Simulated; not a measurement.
Computed with an electronic-structure code on PBE0-D4/def2-TZVP structures; ΔE is electronic, products minus reactants. CCSD(T)/CBS is the MP2 limit (def2-TZVPP, def2-QZVPP) plus CCSD(T) − MP2 in def2-TZVPP, frozen cores. This one scheme is used for every species. One conformer a species, not always the lowest.

`C[SiH]([SiH3])BN` + H₂ → `B[SiH](C)[SiH3]` + NH₃  (hydrogenolysis of a B–N bond)

| species | CCSD(T)/CBS(def2) energy (Eh) |
| --- | --- |
| `C[SiH]([SiH3])BN` | -701.76569 |
| H₂ | -1.17544 |
| `B[SiH](C)[SiH3]` | -646.38404 |
| NH₃ | -56.50880 |

Work out ΔE.

ΔE = (-646.38404) + (-56.50880) − (-701.76569) − (-1.17544) = 0.04829 Eh = +30.3 kcal/mol.

Largest T1 diagnostic among the species: 0.013.

The D4 term adds +1.5 kcal/mol with B3LYP and +0.8 kcal/mol with PBE0; it sums over pairs of atoms, weighted by their polarisabilities, and B3LYP, whose exchange is more repulsive, gets the larger term. In def2-TZVPP, CCSD(T) changes the Hartree–Fock value by +5.5 kcal/mol (the triples alone add +1.3 kcal/mol) and MP2 changes it by +6.9 kcal/mol. From PBE to PBE0 (25 % exact exchange), in def2-TZVPP and without D4, ΔE moves by −1.0 kcal/mol.

B3LYP here is the variant with VWN-RPA as its local correlation; programs differ in this.

Wall-clock times of runs on species here (2 to 15 atoms): PBE0-D4/def2-TZVPP single point (4 runs), 0.05 to 4 s each; CCSD(T)/def2-TZVPP single point (4 runs), 0.1 s to 16 min each. They ran on 2 to 4 threads of various AMD EPYC and Arm Neoverse processors (where recorded). Some hosts were shared with other jobs. The program was a development build.
